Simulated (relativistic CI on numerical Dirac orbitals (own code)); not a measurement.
Radial Dirac CI calculation of Np⁺: levels, rates and radial parameters.

Command:

```sh
python run_levels.py task.json out
```

Input:

```
atom Np  Z=93  charge=1  electrons=92
nucleus A=237  rms_radius_fm=5.7436
hamiltonian dirac-coulomb  breit=on  qed=on  c_scale=1
orbitals kli  potential=per-configuration
slater_scale 0.85
correlation p86
mixing on
configurations
  [Rn] 5f4 6d 7s
  [Rn] 5f4 7s2
  [Rn] 5f5 7s
  [Rn] 5f4 7s 7p
  [Rn] 5f4 6d2
  [Rn] 5f3 6d 7s2
  [Rn] 5f3 6d2 7s
  [Rn] 5f5 6d
  [Rn] 5f4 6d 7p
  [Rn] 5f5 7p
  [Rn] 5f2 6d3 7s
  [Rn] 5f6
  [Rn] 5f3 7s2 7p
  [Rn] 5f4 7p2
  [Rn] 5f2 6d2 7s2
  [Rn] 5f4 7s 8s
  [Rn] 5f2 6d 7s2 7d
  [Rn] 5f5 8s
  [Rn] 5f3 7s2 7d
  [Rn] 5f4 8s2
end
```

Hardware: one thread of Neoverse-V1, on a shared host. Rates were computed among at most 60 levels.

Question: How large is the problem, and how long does it take?

Answer: 27450 determinants at the lowest M give 27450 levels; 213 SCF iterations in all; about 120 s of CPU and 2.1 GiB at the peak.
